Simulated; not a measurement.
All-electron atom: C in [He] 2s1 2p2 3s1 (not the ground configuration). Method: scalar-relativistic Kohn-Sham, PBE, spin-polarised, spherical densities, point nucleus; open shells are filled with parallel spins first; computed with a radial shooting solver on a logarithmic mesh with Libxc functionals.

Local quantities along the radius. ELF = 1/(1 + alpha^2) is the electron localisation function; alpha = (tau - tau_W)/tau_unif compares the Pauli kinetic energy density with that of the uniform gas (summed over spins); 4 pi r^2 rho is in e/bohr; -r V(r) is the screened charge that the Kohn-Sham potential of spin up presents (atomic units). tau is taken from the large components.

| r (bohr) | ELF | alpha | 4 pi r^2 rho | -r V(r) |
|---|---|---|---|---|
| 0.01215 | 1.000 | 0.001723 | 0.2034 | 5.916 |
| 0.01381 | 1.000 | 0.001769 | 0.2574 | 5.900 |
| 0.01569 | 1.000 | 0.001823 | 0.3250 | 5.882 |
| 0.01769 | 1.000 | 0.001883 | 0.4032 | 5.862 |
| 0.02011 | 1.000 | 0.001958 | 0.5058 | 5.839 |
| 0.02285 | 1.000 | 0.002047 | 0.6321 | 5.813 |
| 0.02597 | 1.000 | 0.002155 | 0.7862 | 5.782 |
| 0.02929 | 1.000 | 0.002275 | 0.9603 | 5.750 |
| 0.03328 | 1.000 | 0.002430 | 1.182 | 5.711 |
| 0.03783 | 1.000 | 0.002620 | 1.446 | 5.667 |
| 0.04265 | 1.000 | 0.002840 | 1.734 | 5.621 |
| 0.04848 | 1.000 | 0.003130 | 2.089 | 5.565 |
| 0.0551 | 1.000 | 0.003498 | 2.493 | 5.501 |
| 0.06262 | 1.000 | 0.003970 | 2.944 | 5.430 |
| 0.0706 | 1.000 | 0.004545 | 3.403 | 5.356 |
| 0.08024 | 1.000 | 0.005354 | 3.921 | 5.269 |
| 0.0912 | 1.000 | 0.006455 | 4.448 | 5.172 |
| 0.1037 | 1.000 | 0.007990 | 4.961 | 5.065 |
| 0.1169 | 1.000 | 0.01003 | 5.400 | 4.957 |
| 0.1328 | 1.000 | 0.01320 | 5.788 | 4.832 |
| 0.151 | 1.000 | 0.01805 | 6.055 | 4.698 |
| 0.1716 | 0.999 | 0.02575 | 6.164 | 4.556 |
| 0.1935 | 0.999 | 0.03749 | 6.098 | 4.415 |
| 0.2199 | 0.997 | 0.05882 | 5.835 | 4.258 |
| 0.2499 | 0.991 | 0.09745 | 5.381 | 4.094 |
| 0.2818 | 0.974 | 0.1644 | 4.811 | 3.935 |
| 0.3202 | 0.917 | 0.3009 | 4.105 | 3.761 |
| 0.364 | 0.757 | 0.5672 | 3.372 | 3.585 |
| 0.4137 | 0.475 | 1.051 | 2.694 | 3.407 |
| 0.4664 | 0.256 | 1.704 | 2.174 | 3.231 |
| 0.5301 | 0.160 | 2.287 | 1.793 | 3.018 |
| 0.6025 | 0.170 | 2.211 | 1.608 | 2.824 |
| 0.6848 | 0.280 | 1.603 | 1.601 | 2.711 |
| 0.7721 | 0.470 | 1.062 | 1.707 | 2.615 |
| 0.8775 | 0.667 | 0.7069 | 1.868 | 2.479 |
| 0.9973 | 0.784 | 0.5244 | 2.002 | 2.327 |
| 1.124 | 0.837 | 0.4415 | 2.045 | 2.177 |
| 1.278 | 0.857 | 0.4077 | 1.967 | 2.009 |
| 1.453 | 0.852 | 0.4160 | 1.760 | 1.835 |
| 1.651 | 0.818 | 0.4721 | 1.457 | 1.657 |
| 1.861 | 0.737 | 0.5968 | 1.134 | 1.488 |
| 2.116 | 0.558 | 0.8907 | 0.8078 | 1.315 |
| 2.404 | 0.297 | 1.540 | 0.5448 | 1.163 |
| 2.733 | 0.119 | 2.720 | 0.3664 | 1.040 |
| 3.081 | 0.068 | 3.704 | 0.2723 | 0.9165 |
| 3.502 | 0.092 | 3.148 | 0.2313 | 0.7595 |
| 3.98 | 0.285 | 1.582 | 0.2274 | 0.8018 |
| 4.524 | 0.736 | 0.5983 | 0.2314 | 0.8272 |
| 5.1 | 0.952 | 0.2249 | 0.2225 | 0.8220 |
| 5.797 | 0.993 | 0.08184 | 0.1906 | 0.7414 |
| 6.588 | 0.999 | 0.03163 | 0.1425 | 0.6194 |
| 7.428 | 1.000 | 0.01339 | 0.09597 | 0.5293 |
| 8.443 | 1.000 | 0.005342 | 0.05543 | 0.4730 |
| 9.596 | 1.000 | 0.002067 | 0.02789 | 0.4423 |
| 10.91 | 1.000 | 0.0007675 | 0.01197 | 0.4029 |
| 12.3 | 1.000 | 0.0002925 | 0.004565 | 0.3366 |
| 13.98 | 1.000 | 0.0001002 | 0.001326 | 0.2463 |
| 15.88 | 1.000 | 0.00003214 | 0.0003046 | 0.1611 |

On this mesh the ELF has minima near r = 0.53, 3.1 bohr, which separate the shells, and maxima near 1.3 (0.86).

Self-consistent cycle (total energy in hartree, residual of the potential): 1: -37.278690, 7e-01; 2: -37.324950, 4e-01; 3: -37.349562, 5e-02; 4: -37.349929, 9e-03; 5: -37.349939, 3e-03; 6: -37.349941, 3e-04; 7: -37.349941, 3e-05; 8: -37.349941, 5e-05; 9: -37.349941, 4e-06; 10: -37.349941, 2e-07; 11: -37.349941, 2e-07; 12: -37.349941, 1e-08; 13: -37.349941, 4e-09; 14: -37.349941, 5e-10.

Cost: the calculation behind this needed 0.17 s on one thread of Intel Xeon Platinum 8259CL. The host was shared with other jobs, which can slow a run.
